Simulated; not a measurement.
Reactions of CH4OZn (`C[O][ZnH]`).

Program: an electronic-structure code. Geometries: PBE0-D4/def2-TZVP. ΔE: electronic, gas phase. CCSD(T)/CBS adds triple-zeta CCSD(T) − MP2 to the extrapolated MP2 energy (def2 sets, frozen cores). This one scheme is used for every species, atoms too. DFT in def2-TZVPP. No spin–orbit coupling; open shells (•) take unrestricted orbitals. Spin–orbit coupling would lower the free atoms: a little for C, O. Scalar relativity is left out up to krypton. One conformer a species, not always the lowest.

```
                                             reaction  CCSD(T)/CBS(def2) (kJ/mol)
               `C[O][ZnH]` + H–F → `[F][ZnH]` + CH₃OH                         -46
   `C[O][ZnH]` + `O[SiH3]` → `[SiH3][O][ZnH]` + CH₃OH                         -38
 `C[O][ZnH]` + `O[SiH2]F` → `F[SiH2][O][ZnH]` + CH₃OH                         -44
                  `C[O][ZnH]` + H₂ → `[ZnH2]` + CH₃OH                          27
                          `C[O][ZnH]` → `O[CH2][ZnH]`                           ?
     `C[O][ZnH]` + `OC(F)F` → `FC(F)[O][ZnH]` + CH₃OH                           ?
                       `C[O][ZnH]` → `[ZnH2]` + `C=O`                         152
             `C[O][ZnH]` → C• + 4 H• + O• + Zn (atom)                        2155
`C[O][ZnH]` + `B[SiH2]O` → `O[SiH2][BH][ZnH]` + CH₃OH                           ?
```

Q: Fill in the missing values. (Best estimate.)

A: Computed: `C[O][ZnH]` → `O[CH2][ZnH]`: +85.3 kJ/mol; `C[O][ZnH]` + `OC(F)F` → `FC(F)[O][ZnH]` + CH₃OH: -36.3 kJ/mol; `C[O][ZnH]` + `B[SiH2]O` → `O[SiH2][BH][ZnH]` + CH₃OH: +45.1 kJ/mol.

Largest T1 diagnostic: 0.018, for `[F][ZnH]`.

Wall-clock times of runs on species here (2 to 9 atoms): PBE0-D4/def2-TZVPP single point (16 runs), 0.05 to 4.7 s each on 2 to 4 threads; CCSD(T)/def2-TZVPP single point (8 runs), 0.1 to 22 s each on 2 threads; PBE0-D4/def2-TZVP relaxation (16 runs), 0.15 to 49 s each on 2 to 4 threads; PBE0-D4/def2-TZVP vibrational analysis (15 runs), 0.15 s to 2.5 min each on 2 to 4 threads. They ran on various AMD EPYC and Arm Neoverse processors (where recorded). Some hosts were shared, and the program was a development build.
